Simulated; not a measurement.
Correcting a cheap level on Al-containing molecules

The atomisation energy (no zero-point term) in kJ/mol of 8 Al-containing molecules: x at r2SCAN-D4/def2-TZVPP, y at CCSD(T)/CBS estimate. Shapes, held fixed at every level: PBE0-D4/def2-TZVP. Flexible molecules stand in one conformer, not always the lowest. Programs: an electronic-structure code.

| molecule | x (kJ/mol) | y (kJ/mol) |
| --- | --- | --- |
| CH8AlN (SMILES C[NH2+][AlH3-]) | 3455 | 3475 |
| AlH(CH3)2(SH2) | 4272 | 4267 |
| C2H9AlO (SMILES C[O+](C)[AlH3-]) | 4338 | 4349 |
| AlH(CH3)2(PH3) | 4519 | 4515 |
| C2H8Al2Cl2 (SMILES [CH3][AlH-]1[Cl+][AlH-]([CH3])[Cl+]1) | 4795 | 4777 |
| C5H9AlO2 (SMILES [CH3][Al-]1([CH3])[O]C=CC=[O+]1) | 7222 | 7156 |
| C7H17AlO2 (SMILES C[O][Al-]([CH3])([CH3])[O+]1CCCC1) | 10668 | ? |
| C6H20Al2N2 (SMILES [CH3][AlH-]1[N+](C)(C)[AlH-]([CH3])[N+]1(C)C) | 11113 | 11111 |

Task: Fit y = c + s·x to the known rows and predict y for C7H17AlO2.

Result: 
1. Means of the 7 rows: x = 5673.43, y = 5664.3.
2. Σ(Δx)² = 42760150, Σ(Δx·Δy) = 42615443, so the slope is 42615443/42760150 = 0.99662.
3. Intercept: 5664.3 − (0.99662) × 5673.43 = 10.0. The largest residual of the fit is 52.
4. C7H17AlO2: 10.0 + 0.99662 × 10668 = 10642 kJ/mol.

CCSD(T)/CBS estimate gives 10643 kJ/mol, so the prediction is off by -1 kJ/mol, within the largest residual. Uncorrected, r2SCAN-D4/def2-TZVPP misses C7H17AlO2 by +25 kJ/mol, and the other rows by 18 on average. The line removes about 95 % of this miss, partly by chance. Left out in turn, the other rows are missed by 41 kJ/mol on average, worse than no correction. The CBS estimate extrapolates MP2 from def2-TZVPP and def2-QZVPP and adds CCSD(T) − MP2 in the triple-zeta set, cores frozen.

Time and hardware: 24 timed runs behind this (inputs of 11 to 30 atoms) took 2.2 s to 7.2 min of wall time each (median 20 s), on 2 to 4 threads of various AMD EPYC and Arm Neoverse processors (where recorded), plus one NVIDIA H100 GPU for 12 of the runs. Some hosts and some GPUs were shared, so the times are rough. The program was a development build.
